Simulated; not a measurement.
The numbers below are computed, except where a source is named.
Ra6.625+, configuration [Xe] 4f14 5d10 6s(up 1, down 0.375) 6p2 (fractional occupations, a model configuration). Code: a radial shooting solver on a logarithmic mesh with Libxc functionals. Model: scalar-relativistic Kohn-Sham, PBE, spin-polarised, spherical densities, finite nucleus; open shells are filled with parallel spins first (spin-orbit coupling, left out, can overturn this in heavy ions); Fermi nuclear charge, rms radius 5.7211 fm.

Normalised radial functions P(r) = r R(r), r in bohr:

```
   r/bohr * 6p up (the largest magnitude, 0.909, reaches the edge; | marks zero)
0.0008839                             *
 0.001021                             *
 0.001179                             *
 0.001373                             *
 0.001585                             *
 0.001831                             *
 0.002114                             *
 0.002461                             *
 0.002842                             *
 0.003283                             *
 0.003791                             *
 0.004413                             |*
 0.005097                             |*
 0.005886                             |*
 0.006798                             |*
 0.007914                             |*
  0.00914                             | *
  0.01056                             | *
  0.01219                             |  *
  0.01419                             |  *
  0.01639                             |   *
  0.01893                             |   *
  0.02186                             |   *
  0.02545                             |    *
  0.02939                             |    *
  0.03394                             |    *
   0.0392                             |    *
  0.04563                             |   *
   0.0527                             | *
  0.06086                             |*
  0.07029                           * |
  0.08183                         *   |
   0.0945                       *     |
   0.1091                      *      |
    0.126                      *      |
   0.1467                        *    |
   0.1695                           * |
   0.1957                             |  *
    0.226                             |      *
   0.2631                             |         *
   0.3039                             |         *
   0.3509                             |      *
   0.4053                             |*
   0.4718                       *     |
   0.5449                 *           |
   0.6293              *              |
   0.7268               *             |
   0.8461                     *       |
   0.9771                             |*
    1.128                             |          *
    1.303                             |                   *
    1.517                             |                         *
    1.752                             |                          *
    2.024                             |                       *
    2.337                             |                  *
    2.721                             |           *
    3.142                             |      *
    3.629                             |  *
    4.191                             |*
    4.879                             *
    5.634                             *
```

6p up: eigenvalue -82.339 eV, 4 radial nodes at r = 0.0631, 0.180, 0.418, 0.966 bohr, <r> = 1.80 bohr, 90 % of the charge inside 2.53 bohr.

Cost: the calculation behind this needed 0.33 s on one thread (processor not recorded).
